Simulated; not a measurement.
**Cost against result**

Saddle point of C$_{2}$H$_{7}$GaS, singlet (C₂H₇GaS ([CH3][Ga]([CH3])[SH]) → C₂H₅Ga ([CH2][Ga][CH3]) + H₂S (still joined by a long Ga–S bond); bonds formed: S2–H4; bonds broken: C3–H4; bonds weakened to dative contacts: Ga1–S2), PBE0-D4/def2-TZVP structure:

```xyz
11
angstrom
Ga -0.0860 0.5249 0.0930
S 1.8389 -1.1047 -0.4696
C 0.5632 0.4723 1.8119
H 1.3256 -0.9476 0.8874
C -1.3920 0.4444 -1.3471
H 1.0537 -2.1758 -0.6681
H 1.6355 0.6206 1.9428
H -0.0128 0.8803 2.6404
H -0.9322 0.7742 -2.2800
H -1.7497 -0.5781 -1.4817
H -2.2445 1.0896 -1.1289
```

Barriers are electronic and count from the start structure reached by relaxing down the imaginary mode.

Program: an electronic-structure code. Basis: as named in each row. Cores are frozen in the correlated methods. Filled d shells of the heavier atoms are correlated. The def2 sets are not built for correlating such inner shells, so the correlated values are less sure here. B3LYP uses VWN-RPA correlation. Extrapolation: Hartree–Fock as exp(−7.88 √X), correlation as X^−2.97.

Times are rough, for one single point on 8 threads of a shared host (Arm Neoverse V1).

The estimate by CCSD(T) at an estimated basis limit (MP2 extrapolated from triple and quadruple zeta, plus CCSD(T) − MP2 in triple zeta) is 74.88 kcal/mol.

```csv
method,basis,time (s),barrier (kcal/mol),method less estimate
HF,STO-3G,under 1,107.61,32.72
SPW92,def2-SVP,under 1,64.96,-9.92
B3LYP-D4,6-31G,under 1,81.42,6.54
PBE-D4,STO-3G,under 1,58.14,-16.74
PBE-D4,def2-SVP,under 1,67.70,-7.19
PBE0-D4,def2-SVP,under 1,74.59,-0.29
SPW92,def2-TZVPP,under 1,64.39,-10.50
PBE-D4,def2-TZVPP,1,67.35,-7.53
BLYP-D4,def2-TZVPP,1,68.08,-6.81
B3LYP-D4,def2-TZVPP,2,73.51,-1.38
BHLYP-D4,def2-TZVPP,2,80.92,6.03
PBE0-D4,def2-TZVPP,2,73.95,-0.94
CAM-B3LYP-D4,def2-TZVPP,2,77.29,2.40
r2SCAN-D4,def2-TZVPP,3,72.18,-2.70
wB97M-V,def2-SVP,3,77.04,2.16
r2SCAN0-D4,def2-TZVPP,3,76.66,1.77
B2PLYP,def2-TZVPP,4,74.84,-0.05
PBE-QIDH,def2-TZVPP,4,77.59,2.71
RPA on PBE,def2-TZVPP,4,73.53,-1.35
CCSD(T),def2-SVP,4,77.02,2.13
wB97X-V,def2-TZVPP,5,79.18,4.30
wB97M-V,def2-TZVPP,6,76.67,1.78
B97M-V,def2-TZVPP,6,74.19,-0.69
MP2,def2-QZVPP,15,74.45,-0.43
CCSD(T),def2-TZVPP,100,75.42,0.54
```

All methods are single points on the PBE0-D4 structures.

The T1 diagnostic stays at or below 0.015. The restricted Hartree–Fock reference is unstable towards an unrestricted one at one or more of these structures.

Labels in which every atom is bracketed show which atoms are joined, not bond orders.
